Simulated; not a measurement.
Results of a calculation; reference values are marked as such.
All-electron atom: Og I in [Rn] 5f14 6d10 7s2 7p6 (a chosen configuration; the ground configuration is not known). Code: a radial shooting solver on a logarithmic mesh with Libxc functionals. Model: scalar-relativistic Kohn-Sham, LB94 model potential, spin-polarised, spherical densities, finite nucleus; Fermi nuclear charge, rms radius 6.14 fm (estimated from 0.836 A^(1/3) + 0.57 fm).

Radial electron density D(r) = 4 pi r^2 rho(r):

```
   r/bohr * D(r) (the largest magnitude, 252, reaches the edge; | marks zero)
 0.002062 |                                  *
   0.0024 |                                    *
 0.002817 |                                       *
 0.003305 |                                        *
 0.003848 |                                         *
 0.004516 |                                          *
 0.005299 |                                         *
 0.006169 |                                       *
 0.007239 |                                     *
 0.008496 |                                   *
  0.00989 |                                  *
  0.01161 |                                  *
  0.01362 |                                   *
  0.01586 |                                       *
  0.01861 |                                            *
  0.02184 |                                                  *
  0.02542 |                                                     *
  0.02983 |                                                      *
  0.03501 |                                                   *
  0.04075 |                                              *
  0.04782 |                                           *
  0.05612 |                                            *
  0.06534 |                                                *
  0.07667 |                                                     *
  0.08998 |                                                      *
   0.1047 |                                                *
   0.1229 |                                        *
   0.1442 |                                     *
   0.1679 |                                        *
   0.1971 |                                           *
   0.2313 |                                      *
   0.2692 |                            *
   0.3159 |                    *
   0.3708 |                  *
   0.4316 |                  *
   0.5065 |                 *
   0.5944 |              *
    0.692 |          *
    0.812 |       *
   0.9529 |     *
    1.109 |    *
    1.302 |   *
    1.528 | *
    1.779 | *
    2.087 |*
    2.449 |*
    2.851 |*
    3.346 *
    3.927 *
    4.571 *
    5.364 *
    6.295 *
    7.329 *
      8.6 *
```

D(r) has 5 maxima, at r = 0.00430, 0.0282, 0.0837, 0.195, 0.446 bohr, and minima at 0.0109, 0.0506, 0.142, 0.368 bohr, inside which lie 1.75, 10.39, 30.21, 63.02 electrons.

Cost: the calculation behind this took 4.1 s of wall time on one thread (processor not recorded).
